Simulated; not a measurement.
The numbers below are computed, except where a source is named.
Ionisation ladder of francium, from Fr22+ to Fr43+. Each ion is in the ground configuration listed by NIST, and IE = E(next ion) - E(this ion). Level of theory: non-relativistic Kohn-Sham, LDA (Slater exchange, Perdew-Wang correlation), spin-unpolarised, spherical densities, point nucleus; relativity is left out, which matters for an element this heavy (a radial shooting solver on a logarithmic mesh with Libxc functionals).

species           configuration  E (hartree)  IE, Delta-SCF (eV)  -e(HOMO) (eV)  HOMO  IE, NIST (eV)    kind  error (eV)
Fr22+    [Kr] 4d10 4f14 5s2 5p3  -22286.2289              594.28         579.87    5p            620  theory       -25.7
Fr23+    [Kr] 4d10 4f14 5s2 5p2  -22264.3894              623.26         608.74    5p            690  theory       -66.7
Fr24+    [Kr] 4d10 4f14 5s2 5p1  -22241.4852              652.39         637.80    5p            720  theory       -67.6
Fr25+        [Kr] 4d10 4f14 5s2  -22217.5102              730.09         715.10    5s            810  theory       -79.9
Fr26+        [Kr] 4d10 4f14 5s1  -22190.6799              759.89         745.06    5s            850  theory       -90.1
Fr27+            [Kr] 4d10 4f14  -22162.7545              979.17         951.05    4f            910  theory       +69.2
Fr28+            [Kr] 4d10 4f13  -22126.7704              1036.2         1007.5    4f            980  theory       +56.2
Fr29+            [Kr] 4d10 4f12  -22088.6911              1094.3         1065.1    4f           1040  theory       +54.3
Fr30+            [Kr] 4d10 4f11  -22048.4751              1153.6         1123.8    4f           1110  theory       +43.6
Fr31+            [Kr] 4d10 4f10  -22006.0814              1213.9         1183.6    4f           1180  theory       +33.9
Fr32+             [Kr] 4d10 4f9  -21961.4698              1275.4         1244.5    4f           1250  theory       +25.4
Fr33+             [Kr] 4d10 4f8  -21914.6003              1337.9         1306.5    4f           1320  theory       +17.9
Fr34+             [Kr] 4d10 4f7  -21865.4334              1401.5         1369.5    4f           1380  theory       +21.5
Fr35+             [Kr] 4d10 4f6  -21813.9303              1466.1         1433.6    4f           1460  theory        +6.1
Fr36+             [Kr] 4d10 4f5  -21760.0522              1531.8         1498.8    4f           1530  theory        +1.8
Fr37+             [Kr] 4d10 4f4  -21703.7610              1598.5         1564.9    4f           1600  theory        -1.5
Fr38+             [Kr] 4d10 4f3  -21645.0189              1666.2         1632.1    4f           1670  theory        -3.8
Fr39+             [Kr] 4d10 4f2  -21583.7884              1734.9         1700.4    4f           1740  theory        -5.1
Fr40+             [Kr] 4d10 4f1  -21520.0325              1804.6         1769.6    4f           1810  theory        -5.4
Fr41+                 [Kr] 4d10  -21453.7146              2131.8         2099.4    4d           2119  theory       +12.8
Fr42+                  [Kr] 4d9  -21375.3710              2197.1         2164.4    4d           2182  theory       +15.1
Fr43+                  [Kr] 4d8  -21294.6277              2263.0         2230.0    4d           2247  theory       +16.0

Reference values: NIST Atomic Spectra Database (exp. = measured, semi-emp. = semi-empirical, theory = theoretical value adopted there). The ionisation energy per charge of the ion left behind rises most, in proportion, at Fr27+ ([Kr] 4d10 4f14), from 28.144 to 34.971 eV. Relativity is left out here, which matters for elements this heavy. Spin polarisation and multiplet splitting are left out, so open shells lie too high by an amount that depends on their filling.

Beside tabulated values, note that spin-unpolarised runs miss the spin-polarisation part of the exchange energy of open shells.

Timing: 23 timed runs behind this took 0.1 to 0.17 s of wall time each (median 0.12 s), on one thread (processor not recorded).
